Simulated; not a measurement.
Reaction (formal exchange of groups at a C–Al bond): `C=[C](C)[AlH][CH3]` + `OC=S` → `C=C(C)C(O)=S` + `[CH3][AlH2]`

Gas-phase electronic energies from the program, PBE0-D4/def2-TZVP geometries. CCSD(T)/CBS adds triple-zeta CCSD(T) − MP2 to the extrapolated MP2 energy (def2 sets, frozen cores). This one scheme is used for every species. DFT in def2-TZVPP. B3LYP here is the variant with VWN-RPA as its local correlation; programs differ in this. Each species was taken in one conformer, which may not be the lowest.

```csv
level,ΔE (kJ/mol),difference from CCSD(T)/CBS
PBE-D4,-21.8,-1.5
r2SCAN-D4,-25.0,-4.7
PBE0-D4,-24.0,-3.7
B3LYP-D4,-20.8,-0.5
ωB97X-V,-22.7,-2.4
ωB97M-V,-19.7,0.6
B2PLYP,-18.6,1.7
PBE,-18.6,1.7
r2SCAN,-24.3,-4.0
PBE0,-21.5,-1.2
B3LYP,-15.6,4.7
HF/def2-TZVPP,-19.1,1.2
MP2/def2-TZVPP,-23.7,-3.4
SCS-MP2/def2-TZVPP,-20.7,-0.4
CCSD/def2-TZVPP,-17.9,2.4
CCSD(T)/def2-TZVPP,-20.1,0.2
HF/def2-QZVPP,-18.2,2.1
MP2/def2-QZVPP,-23.6,-3.3
SCS-MP2/def2-QZVPP,-20.4,-0.1
HF/CBS(def2),-18.1,2.2
MP2/CBS(def2),-24.0,-3.7
CCSD/CBS(def2),-18.2,2.1
CCSD(T)/CBS,-20.3,0
```

Largest T1 diagnostic among the species: 0.018.

The D4 term adds −5.2 kJ/mol with B3LYP and −2.5 kJ/mol with PBE0; it sums over pairs of atoms, weighted by their polarisabilities, and B3LYP, whose exchange is more repulsive, gets the larger term.

CCSD(T)/CBS has its own doubt, a few kJ/mol and more with outer-core shells, so smaller differences from it don't rank the levels.

Wall times of runs on species here (5 to 14 atoms): PBE-D4/def2-TZVPP single point (4 runs), 1.3 to 2.9 s each on 2 to 4 threads; CCSD(T)/def2-QZVPP single point (2 runs), 38 s to 6.2 min each on 2 threads. They ran on various Arm Neoverse and Intel Xeon processors (where recorded). Some hosts were shared, so the times are rough. The program was a development build.
